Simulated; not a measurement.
Neutral copper, 29 electrons, occupied as [Ar] 3d10 4f1 (not the ground configuration).

All-electron calculation, scalar-relativistic Kohn-Sham, SOGGA, spin-polarised, spherical densities, finite nucleus; open shells are filled with parallel spins first; Fermi nuclear charge, rms radius 3.8823 fm. Program: a radial shooting solver on a logarithmic mesh with Libxc functionals.

Energy parts (eV):
total: -44980.752
kinetic: 45648.668
electron-nucleus: -108172.788
Hartree: 19334.483
exchange-correlation: -1791.115

Orbitals (lengths in bohr, moments of r in powers of bohr; <r^-3> diverges for s and p1/2; r(max) is where P^2 peaks):
| orbital | occ. | eigenvalue (eV) | <r^4> | r(max) | <r^-3> |
|---|---|---|---|---|---|
| 1s down | 1 | -8849.460 | 0.00003446 | 0.03413 | - |
| 1s up | 1 | -8849.460 | 0.00003446 | 0.03413 | - |
| 2s down | 1 | -1067.832 | 0.007427 | 0.1967 | - |
| 2s up | 1 | -1067.832 | 0.007427 | 0.1967 | - |
| 2p down | 3 | -922.8406 | 0.005535 | 0.1582 | 705.4 |
| 2p up | 3 | -922.8405 | 0.005535 | 0.1582 | 705.4 |
| 3s down | 1 | -121.1584 | 0.5691 | 0.6140 | - |
| 3s up | 1 | -121.1583 | 0.5691 | 0.6140 | - |
| 3p down | 3 | -78.7771 | 0.8007 | 0.6201 | 89.28 |
| 3p up | 3 | -78.7770 | 0.8007 | 0.6201 | 89.28 |
| 3d up | 5 | -11.7791 | 6.385 | 0.6035 | 7.599 |
| 3d down | 5 | -11.7791 | 6.383 | 0.6035 | 7.600 |
| 4f up | 1 | -0.4584 | 133200 | 16.96 | 0.0003579 |

The highest occupied level is 4f up at -0.458 eV. The density falls to 0.001 e/bohr^3 at r = 3.32 bohr. Spin moment in Bohr magnetons: 1. Summed over all electrons, <r^2> = 336.1 bohr^2, which gives a Langevin (diamagnetic) susceptibility term of -266 x 10^-6 cm^3/mol. The spin density at the nucleus is 0.0000271 e/bohr^3 (1s 0.0000037, 2s 0.0001091, 3s -0.0000858). The electron density at the nucleus is 2.235e+04 e/bohr^3 (large components only).

Run on one thread of a shared host, so times are rough (Arm Neoverse V2): 0.32 s of CPU time, 0.32 s wall, 35 iterations on 2381 mesh points.

Empty levels of this run are not shown, since the potential may be unsettled where no density lies.
